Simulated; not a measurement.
The numbers below are computed, except where a source is named.
Isoelectronic series with 59 electrons, each ion in its NIST ground configuration. Code: a radial shooting solver on a logarithmic mesh with Libxc functionals. Model: scalar-relativistic Kohn-Sham, BLYP, spin-unpolarised, spherical densities, point nucleus. Total energies (hartree) and orbital eigenvalues (eV) (* marks an orbital that is empty in some or all of the ions):

ion             configuration  E (hartree)         4f        5p*        5s*         4d
Pr               [Xe] 4f3 6s2   -9238.0873    -1.0283   -21.2143   -38.7894  -110.2147
Sm3+                 [Xe] 4f5  -10426.5085   -32.2403   -49.7967   -70.8931  -159.7633
Tb6+    [Kr] 4d10 4f8 5s2 5p3  -11700.0382   -82.3753   -96.3366  -122.1043  -228.1768
Er9+   [Kr] 4d10 4f10 5s2 5p1  -13063.4390  -148.8713  -153.8168  -185.3982  -314.6972
Lu12+      [Kr] 4d10 4f11 5s2  -14518.3900  -235.6128  -223.7590  -262.4764  -422.9761
W15+       [Kr] 4d10 4f11 5s2  -16065.6057  -347.3868  -308.0236  -355.4371  -557.2784
Ir18+      [Kr] 4d10 4f12 5s1  -17707.6629  -465.3174  -399.7854  -456.4111  -697.8805
Hg21+          [Kr] 4d10 4f13  -19448.5841  -596.7862  -501.8745  -568.7589  -852.7586
Bi24+          [Kr] 4d10 4f13  -21289.8529  -755.4878  -618.8836  -698.1952  -1035.290
Rn27+          [Kr] 4d10 4f13  -23235.2394  -930.3739  -747.1142  -840.5925  -1234.398
Ac30+          [Kr] 4d10 4f13  -25288.8098  -1121.243  -886.5925  -996.2751  -1449.958
U33+           [Kr] 4d10 4f13  -27455.2357  -1327.952  -1037.379  -1165.657  -1681.907
Am36+          [Kr] 4d10 4f13  -29739.9195  -1550.402  -1199.560  -1349.243  -1930.224
Cf39+          [Kr] 4d10 4f13  -32149.1642  -1788.517  -1373.243  -1547.643  -2194.912
Md42+          [Kr] 4d10 4f13  -34690.4033  -2042.244  -1558.551  -1761.587  -2475.999

4f drops below 5p between Er9+ and Lu12+. 4f drops below 5s between W15+ and Ir18+.

Time and hardware: 15 timed runs behind this took 0.17 to 0.25 s of wall time each (median 0.17 s), on one thread (processor not recorded).
